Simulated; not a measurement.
Results of a calculation; reference values are marked as such.
All-electron atom: Lr74+ in [Ar] 3d10 4s1 (the NIST ground configuration). Code: a radial shooting solver on a logarithmic mesh with Libxc functionals. Model: Dirac Kohn-Sham, BLYP, spin-unpolarised, spherical densities, finite nucleus; Fermi nuclear charge, rms radius 5.95 fm (estimated from 0.836 A^(1/3) + 0.57 fm).

Spin-orbit splittings of the eigenvalues, e(l+1/2) - e(l-1/2), with zeta = 2 splitting/(2l+1) and mean radii in bohr:

2p: occ. 6; splitting (eV) 6873; zeta (eV) 4582; <r> j=l-1/2 0.03722; <r> j=l+1/2 0.04899
3p: occ. 6; splitting (eV) 1706; zeta (eV) 1137; <r> j=l-1/2 0.1125; <r> j=l+1/2 0.1320
3d: occ. 10; splitting (eV) 327.3; zeta (eV) 130.9; <r> j=l-1/2 0.1128; <r> j=l+1/2 0.1183
4p: occ. 0; splitting (eV) 616.9; zeta (eV) 411.3; <r> j=l-1/2 0.2324; <r> j=l+1/2 0.2596

Run time: the run behind this took 0.08 s of wall time on one thread (processor not recorded).
